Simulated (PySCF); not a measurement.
A side-by-side comparison of computed properties.

First species: C₂H₇NSSi₂.
InChI=1S/C2H7NSSi2/c1-6(2-3)4-5/h6H,1,5H3/t6-/m0/s1

Second species: C₂H₉FSi₄.
SMILES: `[SiH3][Si@H]1C=C([Si@H]1F)[SiH3]`

Levels: CAM-B3LYP/def2-SVPD for dipole moment, HOMO energy, LUMO energy, HOMO–LUMO gap, static isotropic polarisability and electronic spatial extent ⟨r²⟩ about the centre of nuclear charge; TDDFT CAM-B3LYP/def2-SVPD for lowest singlet excitation; TDA CAM-B3LYP/def2-SVPD for lowest triplet excitation (Tamm–Dancoff); GFN2-xTB for rotational constant A and rotational constant C. Geometries: GFN2-xTB. All species are isolated and taken at one optimised geometry, non-relativistic unless stated; the electronic structure was computed with PySCF and density fitting.

Dipoles, sizes and rotational constants follow the conformer. The torsions of the flexible species, by atom-mapped SMILES:
- `[CH3:1][Si@@H:2]([C:3]#[N:4])[S:5][SiH3:6]`: C1–Si2–S5–Si6 -171°

Question: Which has the higher LUMO energy?

Answer: The first: 0.15 eV against -0.22 eV, a difference of 0.37 eV.

Question: Which has the higher rotational constant A?

Answer: The first: 2.348 GHz against 1.868 GHz, a difference of 0.480 GHz.

Question: Which of the two has the higher S1 energy, and by how much?

Answer: The first: 5.89 eV against 4.80 eV, a difference of 1.09 eV.

Question: Which has the higher rotational constant C?

Answer: The first: 0.916 GHz against 0.563 GHz, a difference of 0.353 GHz.

Question: Which has the higher ⟨r²⟩?

Answer: The second: 2085 bohr² against 1282 bohr², a difference of 803 bohr².

Question: Which has the higher T1 energy?

Answer: The first: 5.53 eV against 4.15 eV, a difference of 1.38 eV.

Question: Which has the higher HOMO–LUMO gap?

Answer: The first: 9.11 eV against 8.52 eV, a difference of 0.59 eV.

Question: Which of the two has the higher static isotropic polarisability, and by how much?

Answer: The second: 135.4 au against 99.5 au, a difference of 35.9 au.

On the first: The principal polarisabilities are 81.7, 100.8 and 116.1 au; their mean is the isotropic value. The 8 singlets span 5.89 to 7.39 eV, and their oscillator strengths add up to 0.13.

On the second: A dipole of 1.85 D is allowed in C1, and pure rotational transitions are dipole-allowed. In atomic units the dipole is 0.73 e·bohr (1 au = 2.5417 D).

Run times: of two timed runs behind this (TDDFT CAM-B3LYP/def2-SVPD; inputs of 13 to 16 atoms), the shorter took 35 s of wall time and the longer 82 s, on one thread of AMD EPYC 9R45 (where recorded). Some hosts were shared, so the times are rough.
